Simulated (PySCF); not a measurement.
CBrF₂, SMILES F[C](F)Br (connectivity only; charge and spin as stated), charge +1, multiplicity 1. Heavy atoms are numbered as in [F:1][C:2]([F:3])[Br:4].

Geometry: B3LYP-D3(BJ)/def2-SVP. The multiplicity is an assumed one; other spin states were not compared. The isomer is the one that the SMILES or the coordinates give; other isomers of the formula were not compared.

The numbers are results of PySCF with HF/def2-TZVPD, not measurements.

ESP charges are fitted to the potential on shells at 1.4 to 2.0 van der Waals radii. Atomic charges (e), one atom of each kind:

```json
[
 {"atom": "F1", "meta-Löwdin": "-0.12", "ESP fit": "___", "IAO": "-0.15"},
 {"atom": "C2", "meta-Löwdin": "0.84", "ESP fit": "___", "IAO": "0.85"},
 {"atom": "Br4", "meta-Löwdin": "0.39", "ESP fit": "___", "IAO": "0.44"}
]
```

Fill in the missing entries. (An estimate is asked for; the answer gives what the named calculation found.)


- F1, ESP fit: 0.09
- C2, ESP fit: 0.37
- Br4, ESP fit: 0.45
